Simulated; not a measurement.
methylenecyclopropane (C4H6), singlet, geometry from GFN2-xTB. Base run: BLYP/def2-SV(P).

Input for the program:
Input:
```yaml
crystal:
  periodic: [false, false, false]
  atoms:
    - {symbol: C, position_ang: [-0.00129317, -0.00275161, 0.32081465]}
    - {symbol: C, position_ang: [0.00476049, -0.75084329, -0.93743343]}
    - {symbol: C, position_ang: [0.00274446, 0.76681235, -0.92442470]}
    - {symbol: C, position_ang: [-0.00656195, -0.01396254, 1.62791476]}
    - {symbol: H, position_ang: [-0.89706014, -1.26329903, -1.24208508]}
    - {symbol: H, position_ang: [0.91033734, -1.26096073, -1.23477960]}
    - {symbol: H, position_ang: [0.90695617, 1.28435584, -1.21296218]}
    - {symbol: H, position_ang: [-0.90044131, 1.28201754, -1.22026766]}
    - {symbol: H, position_ang: [-0.00762667, -0.93636207, 2.18656861]}
    - {symbol: H, position_ang: [-0.01006437, 0.89871900, 2.20229818]}
basis:
  gaussian:
    orbitals: def2-SV_P_.json
hamiltonian:
  xc: blyp
```
The basis file holds def2-SV(P) in the JSON format of the Basis Set Exchange.

Variants of this job, named by their change:

```
change                                                             ΔE vs base (mEh)
-----------------------------------------------------------------  ----------------
base                                                                          0.000
final_grid = 6, 12, 29                                                        0.003
lower_state_search = full                                                     0.000
forces = on                                                                   0.000
point_charge = charge:1.0 position_ang:1.4012, 4.4247, 2.754                 -2.628
accuracy = high                                                               0.003
lower_state_search = light                                                    0.000
nuclear_model = gaussian                                                      0.012
fitting.mean_field = def2-universal-JKFIT                                    -0.066
point_charge = charge:-1.0 position_ang:-1.1349, -4.3535, -3.0632            -3.834
final_grid = 10, 20, 41                                                       0.000
```
